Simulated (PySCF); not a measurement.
**Computed properties of B(H)3(OMe2) (C2H9BO), SMILES B.COC (of its parts, which are bonded in the computed structure), neutral, multiplicity 1**

B(H)3(OMe2) (C2H9BO), SMILES B.COC (of its parts, which are bonded in the computed structure), neutral, multiplicity 1. Geometry: r2SCAN-D4/def2-SVP. The structure was generated by enumeration; whether it is a known compound was not checked. Other conformers were not sampled. All values are computed for the isolated molecule unless a solvent is named; none is compared with measurement here.

**Structure.** The optimised structure has Cs symmetry. All 33 harmonic modes at r2SCAN-D4/def2-SVP (PySCF) are real, so it is a minimum.

**Vibrations.** The strongest infrared lines (harmonic, unscaled, degenerate partners summed) lie at 2515 cm⁻¹ (210 km/mol, H 90 %, B 10 %), 2550 cm⁻¹ (207 km/mol, H 89 %, B 11 %), 1173 cm⁻¹ (99 km/mol, H 87 %, B 9 %). The softest mode is at 155 cm⁻¹ and the zero-point energy is 70.5 kcal/mol.

**Electronic structure.** HF/def2-TZVP (PySCF) places the frontier levels at -11.30 and 3.35 eV, a gap of 14.65 eV, and gives a dipole moment of 4.87 D and a mean polarisability of 45.5 bohr³. PBE/def2-TZVP (PySCF) at the same geometry gives -6.44 and -0.25 eV, so its gap is 8.46 eV narrower. An orbital gap is neither the optical nor the fundamental gap.

**Excitations.** TDA-CAM-B3LYP/def2-SVPD (PySCF) has S1 at 7.55 eV (164 nm, f = 0.046, weak); the most intense of the 10 singlets computed lies at 9.25 eV (f = 0.05). T1 (TDA) is at 7.22 eV, 0.33 eV under S1. TDA-PBE/def2-SVPD (PySCF) puts S1 at 6.12 eV. No vertical singlet excitation falls in the visible range (under 3.1 eV).

**NMR.** GIAO shifts at PBE0/pcSseg-1 (PySCF) (non-relativistic, atoms alike by connectivity averaged): ¹³C at 71.4 ppm against TMS; ¹H from 3.4 to 3.7 ppm against TMS; ¹¹B at -9.3 ppm against BF3.
